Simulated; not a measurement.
Relaxations of different proposals for one formula. VOCl3. Multiplicity 1 throughout.

The numbers are results of PBE-D3(BJ)/def2-TZVP, restricted, not measurements.

```json
[
 {"": "A", "start": "square planar, trans Cl/Cl, Cl/O", "first stationary point": "saddle of order 1 or more (C2v; square planar, trans Cl/Cl, Cl/O; against the end: Cl–V 2.22/2.33 against 2.15 Å; sorted bond angles differing by up to 72°)", "final structure": "same bonds, tetrahedral", "point group": "C3v", "ΔE (kcal/mol)": "0.0"},
 {"": "B", "start": "trigonal monopyramidal, Cl at the apex", "first stationary point": "minimum", "final structure": "same bonds, tetrahedral", "point group": "C3v", "ΔE (kcal/mol)": "0.0"},
 {"": "C", "start": "tetrahedral", "first stationary point": "minimum", "final structure": "same bonds, tetrahedral", "point group": "C3v", "ΔE (kcal/mol)": "0.0"},
 {"": "D", "start": "trigonal monopyramidal, O at the apex", "first stationary point": "minimum", "final structure": "same bonds, tetrahedral", "point group": "C3v", "ΔE (kcal/mol)": "0.0"},
 {"": "E", "start": "square pyramidal with the centre at the apex", "first stationary point": "minimum", "final structure": "same bonds, tetrahedral", "point group": "C3v", "ΔE (kcal/mol)": "0.0"},
 {"": "F", "start": "seesaw, trans Cl/O", "first stationary point": "minimum", "final structure": "same bonds, tetrahedral", "point group": "C3v", "ΔE (kcal/mol)": "0.0"},
 {"": "G", "start": "square planar, trans Cl/Cl, Cl/O", "first stationary point": "saddle of order 1 or more (C2v; square planar, trans Cl/Cl, Cl/O; against the end: Cl–V 2.22/2.33 against 2.15 Å; sorted bond angles differing by up to 72°)", "final structure": "same bonds, tetrahedral", "point group": "C3v", "ΔE (kcal/mol)": "0.0"},
 {"": "H", "start": "square pyramidal with the centre at the apex", "first stationary point": "minimum", "final structure": "same bonds, tetrahedral", "point group": "C3v", "ΔE (kcal/mol)": "0.0"}
]
```

A symmetric start tends to keep its symmetry and may stop on a saddle point; such points were followed down their imaginary modes. ΔE is the electronic energy of the final structure above the lowest one found. Bonds are judged by distance (1.2 times the sum of covalent radii, 1.32 for bridging hydrogen, 1.5 where pieces are held stiffly; atoms across a flat four-ring of two O, N, S or halogen bridges, and doubly bridged s-block atoms, are not joined). These are local relaxations, not a global search.
